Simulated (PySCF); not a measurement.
Radial density of Rf⁷²⁺ (rutherfordium, charge +72)

BP86, [Ar] 3d10 4s2 4p2, high-spin 3P determinant. All numbers are calculated (PySCF 2.14, scalar relativity by spin-free X2C-1e, in an uncontracted even-tempered set (17 s from 13 bohr⁻², ratio 2.5; 14 p from 17 bohr⁻², ratio 2.5; 7 d from 30 bohr⁻², ratio 2.5; 4 f from 79 bohr⁻², ratio 2.7; 4 g from 120 bohr⁻², ratio 2.7)).

```json
{"r (bohr)": "0.0149", "4πr²ρ (e/bohr)": "133.3", "4πr²(ρα − ρβ)": "1.8012"}
{"r (bohr)": "0.0251", "4πr²ρ (e/bohr)": "184.1", "4πr²(ρα − ρβ)": "2.6042"}
{"r (bohr)": "0.0422", "4πr²ρ (e/bohr)": "193.6", "4πr²(ρα − ρβ)": "0.4706"}
{"r (bohr)": "0.0710", "4πr²ρ (e/bohr)": "151.9", "4πr²(ρα − ρβ)": "2.3948"}
{"r (bohr)": "0.119", "4πr²ρ (e/bohr)": "166.4", "4πr²(ρα − ρβ)": "2.1749"}
{"r (bohr)": "0.201", "4πr²ρ (e/bohr)": "47.68", "4πr²(ρα − ρβ)": "6.8324"}
{"r (bohr)": "0.338", "4πr²ρ (e/bohr)": "10.24", "4πr²(ρα − ρβ)": "5.8279"}
{"r (bohr)": "0.568", "4πr²ρ (e/bohr)": "0.07724", "4πr²(ρα − ρβ)": "0.0373"}
```

Densities and radii are taken from the X2C orbitals without a picture-change correction, which distorts them close to the nucleus.

Spin-orbit coupling is strong in this species (close to jj coupling), so the high-spin LS determinant is a model state, not a physical level.
